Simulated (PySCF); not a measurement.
C$_{4}$H$_{9}$NaO (SMILES CC(C)(C)[O][Na]), singlet, at a GFN2-xTB geometry (such geometries of metal compounds can be far from the true shape).

Input for PySCF:
```python
from pyscf import gto, scf, dft

mol = gto.Mole()
mol.atom = '''
    Na    1.414170    1.644525    0.991220
    O     0.006385    0.484381    0.826454
    C    -0.342108   -0.363581   -0.180341
    C     0.752610   -1.423459   -0.426438
    C    -1.651286   -1.099211    0.190440
    C    -0.576677    0.398836   -1.501876
    H     0.464123   -2.116155   -1.212720
    H     0.924299   -1.978177    0.492495
    H     1.683673   -0.923666   -0.712627
    H    -1.498791   -1.651429    1.112999
    H    -1.953790   -1.783880   -0.597437
    H    -2.435417   -0.366281    0.355935
    H     0.346679    0.909268   -1.794818
    H    -1.353274    1.144325   -1.350063
    H    -0.879683   -0.274339   -2.299518
'''
mol.basis = 'sto-3g'
mol.charge = 0
mol.spin = 0
mol.verbose = 4
mol.build()

mf = dft.RKS(mol)
mf.xc = 'wb97x'
mf.kernel()
```

Question: What does this run give for the Mulliken (on the basis functions themselves) charges in atom order, total energy, nuclear repulsion energy, HOMO energy, dipole moment, HOMO-LUMO gap?

Answer: 
The Mulliken (on the basis functions themselves) charges in atom order comes out as Na1 0.64, O2 -0.50, C3 0.13, C4 -0.24, C5 -0.23, C6 -0.24, H7 0.05, H8 0.05, H9 0.03, H10 0.06, H11 0.05, H12 0.06, H13 0.03, H14 0.05, H15 0.05, the total energy is -10622.0820 eV and the nuclear repulsion energy comes out as 269.0699 Eh. The HOMO energy is -1.66 eV and the dipole moment comes out as 7.28 D. The HOMO-LUMO gap is 11.81 eV.
